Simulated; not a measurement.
`C#C[Si](C)(F)Cl` and `C#C[Si](C)(C)Cl` differ in one atom or group.

PBE0-D4/def2-TZVP geometries, multiplicity 1.

```json
{"property": "HOMO energy (ωB97M-V/def2-TZVPP) / eV", "`C#C[Si](C)(F)Cl`": "-10.93"}
{"property": "HOMO energy (PBE0/def2-TZVPP) / eV", "`C#C[Si](C)(F)Cl`": "-8.67"}
{"property": "size of the dipole moment (ωB97M-V/def2-TZVPP) / D", "`C#C[Si](C)(F)Cl`": "2.32"}
{"property": "size of the dipole moment (B3LYP/def2-TZVPP) / D", "`C#C[Si](C)(F)Cl`": "2.31"}
{"property": "HOMO–LUMO gap (PBE/def2-TZVPP) / eV", "`C#C[Si](C)(F)Cl`": "5.91"}
{"property": "HOMO–LUMO gap (ωB97M-V/def2-TZVPP) / eV", "`C#C[Si](C)(F)Cl`": "12.45"}
```

(1) Give the same properties after the change, and the shifts. (Estimate.)

## Answers

(1) The calculation gave: 
```
                                          property  `C#C[Si](C)(C)Cl`  shift
             HOMO energy (ωB97M-V/def2-TZVPP) / eV             -10.44   0.49
                HOMO energy (PBE0/def2-TZVPP) / eV              -8.20   0.47
size of the dipole moment (ωB97M-V/def2-TZVPP) / D               2.00  -0.32
  size of the dipole moment (B3LYP/def2-TZVPP) / D               1.99  -0.32
               HOMO–LUMO gap (PBE/def2-TZVPP) / eV               5.81  -0.10
           HOMO–LUMO gap (ωB97M-V/def2-TZVPP) / eV              12.28  -0.17
```

With PBE0 the HOMO rises by 0.47 eV and the LUMO rises by 0.36 eV, so the gap narrows by about 0.11 eV. PBE moves the HOMO by 0.45 eV and ωB97M-V by 0.49 eV. Dipoles are sizes alone; their direction can turn.

B3LYP here is the variant with VWN-RPA as its local correlation; programs differ in this.

Positive LUMOs are unbound, so they and the gaps depend on the basis.

Wall times of runs on species here (10 to 13 atoms): PBE0-D4/def2-TZVPP single point (2 runs), 2.3 to 3.6 s each on 2 to 4 threads, plus one NVIDIA H100 GPU for one of the runs; PBE0-D4/def2-TZVP vibrational analysis, 3 min on 4 threads. They ran on AMD EPYC 7R13 or Arm Neoverse V1. The hosts and some GPUs were shared with other jobs. The program was a development build.
